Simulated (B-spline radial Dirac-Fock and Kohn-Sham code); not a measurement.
**Magnetic form factor of the 4d shell of No⁵⁸⁺**

System: No⁵⁸⁺ in the configuration 1s2 2s2 2p6 3s2 3p6 3d10 4s2 4p6 4d8.

The run's input, task.json:

```json
{"items": [{
  "Z": 102,
  "q": 58,
  "cfg": [[1, 0, 2], [2, 0, 2], [2, 1, 6], [3, 0, 2], [3, 1, 6], [3, 2, 10], [4, 0, 2], [4, 1, 6], [4, 2, 8]],
  "A": 259,
  "rrms": 5.8989,
  "do": ["scatter"],
  "s": [0.0, 0.1, 0.12, 0.14, 0.16, 0.19, 0.22, 0.25, 0.3, 0.35, 0.41, 0.48, 0.56, 0.65, 0.76, 0.89, 1.04, 1.21, 1.42, 1.66, 1.94, 2.27, 2.65],
  "pz": [0, 0.1, 0.2, 0.3, 0.4, 0.5, 0.6, 0.8, 1.0, 1.2, 1.4, 1.6, 1.8, 2.0, 2.5, 3.0, 4.0, 5.0, 7.0, 10.0, 15.0, 20.0, 30.0, 40.0, 60.0, 100.0],
  "hv_scatter": [1000, 2000, 5000, 10000, 20000, 30000, 200000, 1000000]
}]}
```

Command: `python xray_run.py task.json out`

Level of theory: relativistic Hartree-Fock (Dirac-Fock) wave functions, averaged over the configuration; an atomic code on a B-spline grid. ⟨j_K⟩ is the integral of the 4d radial density with the spherical Bessel function j_K(4πsr), s = sin θ/λ.

```
s (Å⁻¹)    ⟨j0⟩    ⟨j2⟩    ⟨j4⟩
      0  1.0000  0.0000  0.0000
    0.1  0.9938  0.0025  0.0000
   0.12  0.9911  0.0036  0.0000
   0.14  0.9879  0.0048  0.0000
   0.16  0.9842  0.0063  0.0000
   0.19  0.9778  0.0089  0.0000
   0.22  0.9703  0.0118  0.0000
   0.25  0.9618  0.0152  0.0001
    0.3  0.9453  0.0216  0.0002
   0.35  0.9263  0.0291  0.0003
   0.41  0.9000  0.0392  0.0006
   0.48  0.8653  0.0524  0.0011
   0.56  0.8207  0.0691  0.0019
   0.65  0.7653  0.0892  0.0034
   0.76  0.6920  0.1148  0.0060
   0.89  0.6006  0.1449  0.0105
   1.04  0.4935  0.1768  0.0178
   1.21  0.3768  0.2063  0.0290
   1.42  0.2487  0.2294  0.0463
```

Radial moments of the shell: ⟨r²⟩ = 0.08445, ⟨r⁴⟩ = 0.01043, ⟨r⁶⟩ = 0.001686 in powers of bohr.

Values without a named source are computed, but for edge energies of neutral atoms, which are taken from tables.
